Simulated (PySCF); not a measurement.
Here is a job for PySCF.
```python
from pyscf import gto, scf, mp

mol = gto.Mole()
mol.atom = '''
    N    -1.098185    0.248837    0.182049
    C     0.114465   -0.303545    0.214560
    O     1.099133    0.032439   -0.419007
    H    -1.792559   -0.180102    0.790356
'''
mol.basis = '6-31g'
mol.charge = 0
mol.spin = 2
mol.verbose = 4
mol.build()

mf = scf.UHF(mol)
mf.kernel()

pt = mp.MP2(mf, frozen=3)
pt.kernel()
print('E(MP2) = %.10f' % pt.e_tot)
```

Question: What SCF-reference Mulliken (on the basis functions themselves) charges in atom order does MP2/6-31G run with PySCF give?

Answer: N1 -0.44, C2 0.44, O3 -0.34, H4 0.35

Question: What is the computed total energy (MP2/6-31G)?

Answer: -167.840938 Ha

Question: Predict the SCF-reference <S^2> from MP2/6-31G.

Answer: 2.167

Question: Estimate the MP2 correlation energy that MP2/6-31G returns for this input.

Answer: -0.2668 Eh

Question: Estimate the SCF-reference HOMO energy that MP2/6-31G returns for this input.

Answer: -10.71 eV

These values belong to the state on which the SCF converged, which isn't shown to be the lowest.
